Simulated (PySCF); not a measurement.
Al(F)2(OH)(NH3) (AlF2H4NO), SMILES N.[Al]([F])([F])[OH] (of its parts, which are bonded in the computed structure), neutral, multiplicity 1.

The structure is a stationary point at r2SCAN-D4/def2-SVP. Other conformers were not sampled.

Method: TDDFT-B3LYP/def2-SVPD run with PySCF.

Vertical excitations.  State labels are in the subgroup Cs.

```json
[
 {"state": "S1", "symmetry": "A\"", "energy (eV)": "6.58", "λ (nm)": "188", "f": "0.019", "main pairs": "HOMO→LUMO 98 %"},
 {"state": "S2", "symmetry": "A'", "energy (eV)": "7.22", "λ (nm)": "172", "f": "0.030", "main pairs": "HOMO−1→LUMO 98 %"},
 {"state": "S3", "symmetry": "A\"", "energy (eV)": "7.67", "λ (nm)": "162", "f": "0.023", "main pairs": "HOMO→LUMO+1 96 %"},
 {"state": "S4", "symmetry": "A\"", "energy (eV)": "8.26", "λ (nm)": "150", "f": "0.015", "main pairs": "HOMO−2→LUMO 98 %"},
 {"state": "S5", "symmetry": "A'", "energy (eV)": "8.38", "λ (nm)": "148", "f": "0.025", "main pairs": "HOMO−1→LUMO+1 57 %, HOMO−3→LUMO 38 %"},
 {"state": "S6", "symmetry": "A'", "energy (eV)": "8.42", "λ (nm)": "147", "f": "0.135", "main pairs": "HOMO−3→LUMO 61 %, HOMO−1→LUMO+1 36 %"},
 {"state": "S7", "symmetry": "A\"", "energy (eV)": "8.45", "λ (nm)": "147", "f": "0.002", "main pairs": "HOMO−4→LUMO 98 %"},
 {"state": "S8", "symmetry": "A\"", "energy (eV)": "8.72", "λ (nm)": "142", "f": "0.002", "main pairs": "HOMO→LUMO+2 90 %"},
 {"state": "S9", "symmetry": "A'", "energy (eV)": "8.80", "λ (nm)": "141", "f": "0.024", "main pairs": "HOMO−5→LUMO 97 %"},
 {"state": "S10", "symmetry": "A'", "energy (eV)": "9.00", "λ (nm)": "138", "f": "0.000", "main pairs": "HOMO→LUMO+3 99 %"},
 {"state": "T1", "symmetry": "A\"", "energy (eV)": "6.44", "λ (nm)": "193", "f": "0", "main pairs": "HOMO→LUMO 91 %"},
 {"state": "T2", "symmetry": "A'", "energy (eV)": "7.07", "λ (nm)": "175", "f": "0", "main pairs": "HOMO−1→LUMO 91 %"},
 {"state": "T3", "symmetry": "A\"", "energy (eV)": "7.46", "λ (nm)": "166", "f": "0", "main pairs": "HOMO→LUMO+1 87 %"},
 {"state": "T4", "symmetry": "A'", "energy (eV)": "8.06", "λ (nm)": "154", "f": "0", "main pairs": "HOMO−1→LUMO+1 86 %"}
]
```
Triplets are in the Tamm–Dancoff approximation, which puts them higher than full response would, so one can lie above its singlet here.
